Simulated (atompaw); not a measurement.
Cm (Z = 96): variants of one PAW (atompaw) potential

Base potential:

curium, PAW, made with atompaw 4.2.0.5 (PBE, scalar-relativistic). Core [Xe] 4f14, reference 5d10 5f7 6s2 6p6 6d1.5 7s1.5 7p0. Waves: 6s (bound); 7s (bound); 6p (bound); 7p (bound, empty); 5d (bound); 6d (bound); 5f (bound); 5f channel at -0.1 Ry. Local part: bessel scheme, radius 2.90 bohr. Core correction: smooth core density matched at 2.30 bohr. Augmentation charge: sinc compensation charge, radius 2.25 bohr; PAW radius 2.90 bohr; waves and projectors: bloechl.

All-electron outer shells of the reference configuration (PBE, scalar-relativistic, ld1.x):

| shell | level (eV) | outermost node (bohr) | outermost maximum (bohr) |
| --- | --- | --- | --- |
| 5s | -373.94 | 0.35 | 0.58 |
| 5p | -247.11 | 0.38 | 0.65 |
| 5d | -120.65 | 0.40 | 0.73 |
| 6s | -55.64 | 0.72 | 1.23 |
| 6p | -25.57 | 0.82 | 1.49 |
| 5f | -6.40 | 0.40 | 0.91 |
| 7s | -4.39 | 1.60 | 3.27 |
| 6d | -1.81 | 0.98 | 2.28 |
| 7p | -1.08 | 2.07 | 4.88 |

Cutoffs, loose and tight: the cutoffs (Ry, on a coarse ladder) from which the occupation-weighted sum of valence levels, in a spherical-Bessel basis at the reference potential, stays within 10 and 1 mRy of its value at 400 Ry. They see the waves, projectors and local potential, not the compensation charge or the core. A dash means not determined.

Cutoffs are not given where the Bessel-basis levels miss the radial ones by over 6 mRy, ghosts where they miss by over 20 mRy; a channel whose overlap is not positive is not tested.

| change | outcome | cutoff, loose | cutoff, tight | bound ghosts |
| --- | --- | --- | --- | --- |
| base | generated | 45 Ry | 50 Ry | none |
| waves 6s (bound): rc 1.85 bohr; 7s (bound): rc 2.90 bohr; 6p (bound): rc 2.75 bohr; 7p (bound): rc 2.90 bohr; 5d (bound): rc 1.25 bohr; 6d (bound): rc 1.50 bohr; 5f (bound): rc 1.10 bohr; 5f channel at -0.1 Ry: rc 1.10 bohr; augmentation sinc compensation charge, radius 2.25 bohr; PAW radius 2.90 bohr; waves and projectors: custom polynom2 7 10 vanderbiltortho | generated | – | – | not determined |
| local potential bessel scheme, radius 1.80 bohr | generated | 40 Ry | 50 Ry | none |
| reference 5d10 5f7 6s2 6p6 6d1 7s2 7p0 | generated | 40 Ry | 50 Ry | none |
| core correction smooth core density matched at 1.28 bohr | generated | 45 Ry | 50 Ry | none |
| core [Xe] 4f14 5d10, valence charge 18; reference 5f7 6s2 6p6 6d1 7s2 7p0; waves now 6s (bound); 7s (bound); 6p (bound); 7p (bound); 6d (bound); 6d channel at 0.85 Ry; 5f (bound); 5f channel at 3.5 Ry; local potential bessel scheme, radius 1.80 bohr; core correction smooth core density matched at 2.20 bohr; augmentation sinc compensation charge, radius 2.45 bohr; PAW radius 2.65 bohr; waves and projectors: bloechl | generated | 40 Ry | 45 Ry | none |
| local potential troulliermartins scheme with l = 4 at 1 Ry, radius 2.90 bohr | generated | 40 Ry | 45 Ry | none |

Run times: 7 timed runs behind this needed 21 to 23 s of wall time each (median 23 s), on one thread (processor not recorded).
